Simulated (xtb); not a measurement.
C2H4I, charge +1, singlet, from a rough starting geometry (a state made from the parent by changing its charge); GFN2-xTB run with xtb 6.7.1.

The xtb input:
```
$ xtb mol.xyz --gfn 2 --chrg 1 --opt vtight --json

# file mol.xyz
7

C     -0.62791370    -0.20290703     0.13475140
C      0.65257052     0.36457540    -0.05062604
I      2.32148194    -0.58030784    -0.45978783
H     -1.09946663     0.24306025     0.98645938
H     -1.28729677     0.11226743    -0.72353971
H     -0.65021613    -1.22974144     0.18093466
H      0.75597628     1.43871418    -0.02675559
```

What does xtb print? Leave out banner, timings and long lists.


```
   ID    Z sym.   atoms
    1    6 C      1, 2
    2   53 I      3
    3    1 H      4-7

           -------------------------------------------------
          |                Calculation Setup                |
           -------------------------------------------------

           -------------------------------------------------
          |                 G F N 2 - x T B                 |
           -------------------------------------------------

          ...................................................
          :                      SETUP                      :
          :.................................................:
          :  # basis functions                  22          :
          :  # atomic orbitals                  21          :
          :  # shells                           11          :
          :  # electrons                        18          :
          :  max. iterations                   250          :
          :  Hamiltonian                  GFN2-xTB          :
          :  restarted?                      false          :
          :  GBSA solvation                  false          :
          :  PC potential                    false          :
          :  electronic temp.          300.0000000     K    :
          :  accuracy                    1.0000000          :
          :  -> integral cutoff          0.2500000E+02      :
          :  -> integral neglect         0.1000000E-07      :
          :  -> SCF convergence          0.1000000E-05 Eh   :
          :  -> wf. convergence          0.1000000E-03 e    :
          :  Broyden damping             0.4000000          :
          :  net charge                          1          :
          :  unpaired electrons                  0          :
          ...................................................

 iter      E             dE          RMSdq      gap      omega  full diag
   1     -9.5835913 -0.958359E+01  0.661E+00    3.48       0.0  T
   2     -9.4882339  0.953574E-01  0.102E+01    1.08       1.0  T
   3     -9.7155498 -0.227316E+00  0.357E+00    1.88       1.0  T
   4     -9.7189817 -0.343187E-02  0.128E+00    2.01       1.0  T
   5     -9.7212240 -0.224232E-02  0.519E-01    1.90       1.0  T
   6     -9.7212914 -0.674095E-04  0.314E-01    1.93       1.0  T
   7     -9.7213307 -0.393306E-04  0.660E-02    1.94       1.0  T
   8     -9.7213361 -0.541574E-05  0.171E-02    1.94       2.2  T
   9     -9.7213362 -0.831159E-07  0.116E-02    1.94       3.3  T
  10     -9.7213363 -0.316366E-07  0.620E-03    1.94       6.1  T
  11     -9.7213363 -0.224131E-07  0.104E-03    1.94      36.2  T
  12     -9.7213363 -0.721984E-09  0.436E-04    1.94      86.7  T
  13     -9.7213363 -0.152516E-09  0.182E-04    1.94     207.7  T

   *** convergence criteria satisfied after 13 iterations ***

         :::::::::::::::::::::::::::::::::::::::::::::::::::::
         ::                     SUMMARY                     ::
         :::::::::::::::::::::::::::::::::::::::::::::::::::::
         :: total energy              -9.591492770517 Eh    ::
         :: gradient norm              0.077502257491 Eh/a0 ::
         :: HOMO-LUMO gap              1.937543851438 eV    ::
         ::.................................................::
         :: SCC energy                -9.721335930495 Eh    ::
         :: -> isotropic ES            0.113390263209 Eh    ::
         :: -> anisotropic ES         -0.011799814760 Eh    ::
         :: -> anisotropic XC          0.007028844542 Eh    ::
         :: -> dispersion             -0.002678224859 Eh    ::
         :: repulsion energy           0.129843159978 Eh    ::
         :: add. restraining           0.000000000000 Eh    ::
         :: total charge               1.000000000000 e     ::
         :::::::::::::::::::::::::::::::::::::::::::::::::::::

      -----------------------------------------------------------
     |                   =====================                   |
[...]
 * total energy  :    -9.5914928 Eh     change       -0.3387335E-10 Eh
 * total energy  :    -9.5968939 Eh     change       -0.5401144E-02 Eh
 * total energy  :    -9.5973118 Eh     change       -0.4178771E-03 Eh
 * total energy  :    -9.5974492 Eh     change       -0.1373977E-03 Eh
 * total energy  :    -9.5975074 Eh     change       -0.5819136E-04 Eh
 * total energy  :    -9.5975403 Eh     change       -0.3295674E-04 Eh
 * total energy  :    -9.5975756 Eh     change       -0.3524808E-04 Eh
 * total energy  :    -9.5975851 Eh     change       -0.9549570E-05 Eh
 * total energy  :    -9.5975895 Eh     change       -0.4360028E-05 Eh
 * total energy  :    -9.5975901 Eh     change       -0.5712874E-06 Eh
 * total energy  :    -9.5975901 Eh     change       -0.5768651E-07 Eh
   *** GEOMETRY OPTIMIZATION CONVERGED AFTER 11 ITERATIONS ***
         :: total energy              -9.597590123919 Eh    ::
[...]
         2        2.0000           -0.8806004             -23.9624
         3        2.0000           -0.8121354             -22.0993
         4        2.0000           -0.7665256             -20.8582
         5        2.0000           -0.7394940             -20.1227
         6        2.0000           -0.7394310             -20.1209
         7        2.0000           -0.6880930             -18.7240
         8        2.0000           -0.6713577             -18.2686
         9        2.0000           -0.6459394             -17.5769 (HOMO)
        10                         -0.5790668             -15.7572 (LUMO)
        11                         -0.4484694             -12.2035
        12                         -0.2448057              -6.6615
        13                         -0.2441791              -6.6445
        14                         -0.2174273              -5.9165
        15                         -0.1996370              -5.4324
        16                         -0.1001315              -2.7247
        17                         -0.0519060              -1.4124
        18                         -0.0501556              -1.3648
        19                          0.0609784               1.6593
        20                          0.0780579               2.1241
        21                          0.2677399               7.2856
      -------------------------------------------------------------
                  HL-Gap            0.0668726 Eh            1.8197 eV
             Fermi-level           -0.6125031 Eh          -16.6671 eV

     #   Z          covCN         q      C6AA      α(0)
     1   6 C        3.855    -0.145    23.249     6.858
     2   6 C        2.867     0.103    25.725     8.314
     3  53 I        1.076     0.272   352.626    32.416
     4   1 H        0.923     0.218     1.013     1.574
     5   1 H        0.923     0.218     1.012     1.573
     6   1 H        0.925     0.156     1.354     1.820
     7   1 H        0.933     0.178     1.215     1.724

 Mol. C6AA /au·bohr⁶  :       1081.297544
 Mol. C8AA /au·bohr⁸  :      61327.587086
 Mol. α(0) /au        :         54.278255

Wiberg/Mayer (AO) data.
largest (>0.10) Wiberg bond orders for each atom

 ---------------------------------------------------------------------------
     #   Z sym  total        # sym  WBO       # sym  WBO       # sym  WBO
 ---------------------------------------------------------------------------
     1   6 C    3.966 --     2 C    1.293     6 H    0.955     4 H    0.816
                             5 H    0.816
     2   6 C    3.876 --     3 I    1.523     1 C    1.293     7 H    0.931
     3  53 I    1.743 --     2 C    1.523
     4   1 H    0.953 --     1 C    0.816
     5   1 H    0.952 --     1 C    0.816
     6   1 H    0.976 --     1 C    0.955
     7   1 H    0.968 --     2 C    0.931
 ---------------------------------------------------------------------------

Topologies differ in total number of bonds
Writing topology from bond orders to xtbtopo.mol

molecular dipole:
                 x           y           z       tot (Debye)
 q only:        0.586       0.092      -0.080
   full:        0.913       0.049      -0.132       2.348
molecular quadrupole (traceless):
                xx          xy          yy          xz          yz          zz
 q only:        6.311      -0.941      -2.046      -1.718       0.149      -4.265
  q+dip:        8.092      -1.998      -2.347      -2.243       0.315      -5.745
   full:        8.209      -2.770      -3.517      -2.089       0.442      -4.692

optimized geometry written to: xtbopt.xyz

           -------------------------------------------------
          | TOTAL ENERGY               -9.597590123919 Eh   |
          | GRADIENT NORM               0.000078886106 Eh/α |
          | HOMO-LUMO GAP               1.819696810959 eV   |
           -------------------------------------------------

normal termination of xtb
```
